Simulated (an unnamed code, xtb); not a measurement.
Species: sum formula CrO2Cl, charge 1, multiplicity 1. SMILES: [O]=[Cr+](=[O])[Cl]

Atoms: Cr1, O2, O3, Cl4. Bonds: Cr1-O2, Cr1-O3, Cr1-Cl4.

Optimised bond lengths (Å) and angles (degrees) at several levels: GFN-FF with xtb; GFN2-xTB with xtb; B3LYP-D3(BJ)/def2-TZVP with the unnamed code.

| coordinate | GFN-FF | GFN2-xTB | B3LYP-D3(BJ)/def2-TZVP |
|---|---|---|---|
| Cr1-O2 | 1.537 | 1.547 | ___ |
| Cr1-Cl4 | 2.291 | 2.004 | ___ |
| O2-Cr1-O3 | 125.5 | 113.8 | ___ |
| O2-Cr1-Cl4 | 113.1 | 108.5 | ___ |

### Question
Complete the blanks.

### Answer

- Cr1-O2, B3LYP-D3(BJ)/def2-TZVP: 1.534
- Cr1-Cl4, B3LYP-D3(BJ)/def2-TZVP: 2.060
- O2-Cr1-O3, B3LYP-D3(BJ)/def2-TZVP: 108.6
- O2-Cr1-Cl4, B3LYP-D3(BJ)/def2-TZVP: 111.1
